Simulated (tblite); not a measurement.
C5H14As2.
Structure used (GFN2-xTB), in Å, numbered top down from 1:
```xyz
21
C5H14As2 angstrom
C     -3.013   -0.291   -1.000
C     -2.522   -0.459    0.432
As    -1.547    1.158    1.063
C      0.128    0.985   -0.001
C      0.752   -0.399   -0.022
As     2.542   -0.374   -0.901
C      3.533    0.444    0.597
H     -3.630    0.604   -1.088
H     -3.608   -1.147   -1.315
H     -2.173   -0.191   -1.687
H     -3.379   -0.604    1.097
H     -1.892   -1.346    0.519
H     -0.972    0.448    2.269
H      0.834    1.709    0.423
H     -0.087    1.320   -1.023
H      0.117   -1.098   -0.573
H      0.864   -0.781    0.998
H      2.858   -1.791   -0.480
H      3.164    0.090    1.558
H      4.593    0.208    0.516
H      3.431    1.529    0.559
```

Level: GFN2-xTB in tblite, geometry and Hessian alike; calculated harmonic values, unscaled, isolated species. Against measured fundamentals such values can be off by several per cent, at times by over 20. Modes of hydrogen on arsenic can be 10 to 20 % off. One conformer, not necessarily the lowest.

Harmonic wavenumbers (cm⁻¹): 28.1, 45.2, 75.5, 111.8, 140.3, 152.2, 164.2, 198.9, 227.2, 237.5, 269.4, 545.0, 558.0, 570.6, 605.5, 657.9, 662.2, 718.1, 733.5, 750.2, 759.0, 806.1, 868.8, 892.3, 964.1, 1005.9, 1045.2, 1063.3, 1073.7, 1162.9, 1227.2, 1242.6, 1243.7, 1256.3, 1312.3, 1412.7, 1450.3, 1451.4, 1458.8, 1467.8, 1469.8, 1497.7, 1504.4, 1854.3, 1866.6, 2886.6, 2902.6, 2910.6, 2925.8, 2934.8, 2949.2, 2979.9, 2983.6, 2990.4, 2995.8, 2996.7, 3010.3.

A = 2327, B = 415.7, C = 369.6 MHz; mass 223.953 u (most abundant isotopes); point group C1, symmetry number 1.

Task: What is the zero-point energy?

Result: Half the sum of the wavenumbers: 37137 cm⁻¹ = 106.18 kcal/mol.

Task: What is S at 298.15 K and 1 bar for an ideal gas of classical rigid rotors and harmonic oscillators?

Result: Translation 42.15, rotation 31.18, vibration 38.67: S = 112.0 cal/(mol K).

Task: And Cp and H(298.15 K) − H(0)?

Result: Cp = 43.14 cal/(mol K), of which vibrations give 35.19 (their classical limit is 57 R = 113.3); H(298.15 K) − H(0) = 8.04 kcal/mol without the zero-point energy, 5.67 from vibrations.

Task: What must be added to the electronic energy to get the Gibbs energy at 298.15 K and 1 bar?

Result: ZPE + [H(298.15 K) − H(0)] − T·S = 106.18 + 8.04 − 33.39 = 80.83 kcal/mol.

Task: How do the functions run with temperature in this model?

Result: 
```tsv
T (K)	S (cal/(mol K))	Cp (cal/(mol K))	H − H(0) (kcal/mol)	G − H(0) (kcal/mol)	ln q(vib)
100	78.2	22.9	1.55	-6.26	2.99
200	97.0	32.6	4.33	-15.08	6.63
300	112.3	43.3	8.12	-25.55	9.94
500	139.1	62.7	18.82	-50.76	16.12
800	173.2	82.0	40.76	-97.78	24.66
1000	192.4	90.6	58.06	-134.38	29.88
```

q(vib) and H(0) count from the zero-point level.

Hindered rotation and anharmonicity are outside this model. Other conformers, if any are populated, would add a mixing term that is left out. The structure is chiral; the term R ln 2 for an equal mix with its mirror image is left out.

The GFN2-xTB harmonic vibrations run behind this (21 atoms in its input) took 2.7 s on one thread of Intel Xeon at 2.5 GHz. The host was shared, so the time is rough.
